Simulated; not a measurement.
Reactions of CH6OSSiSn (`C[S][Sn][O][SiH3]`).

Gas-phase electronic energies from the program, PBE0-D4/def2-TZVP geometries. CCSD(T)/CBS adds triple-zeta CCSD(T) − MP2 to the extrapolated MP2 energy (def2 sets, frozen cores). This one scheme is used for every species. Elements past krypton have def2 core potentials. For Br, Ga, Sn outer-core shells are correlated without core-valence functions, which leaves a few kJ/mol of doubt a bond. Scalar relativity is left out up to krypton. Each species was taken in one conformer, which may not be the lowest.

Q: Order these by ΔE at CCSD(T)/CBS, lowest first. (Best estimate.)
A. `C[S][Sn][O][SiH3]` + `[OH][Ga]([Br])[Br]` → `[SiH3][O][Ga]([Br])[Br]` + `C[S][Sn][OH]`
B. `C[S][Sn][O][SiH3]` + H₂S → `C[S][Sn][SH]` + `O[SiH3]`
C. `C[S][Sn][O][SiH3]` + CH₃OH → `C[O][Sn][S]C` + `O[SiH3]`
D. `C[S][Sn][O][SiH3]` + HCl → `[SiH3][O][Sn][Cl]` + CH₃SH
E. `C[S][Sn][O][SiH3]` + NH₃ → `[NH2][Sn][O][SiH3]` + CH₃SH
F. `C[S][Sn][O][SiH3]` + `C1NCS1` → `[SiH3]N1CSC1` + `C[S][Sn][OH]`

A: D (-9.8 kcal/mol), B (-4.5 kcal/mol), A (+2.4 kcal/mol), C (+7.8 kcal/mol), E (+13.4 kcal/mol), F (+15.4 kcal/mol).

Largest T1 diagnostic: 0.016, for `C[O][Sn][S]C`.

Wall-clock times of runs on species here: PBE0-D4/def2-TZVP vibrational analysis (12 runs), 1.5 s to 2.8 min each. They ran on 2 to 4 threads of various AMD EPYC, Arm Neoverse and Intel Xeon processors (where recorded), plus one NVIDIA H100 GPU for one of the runs. Some shared hosts and GPUs; development build.
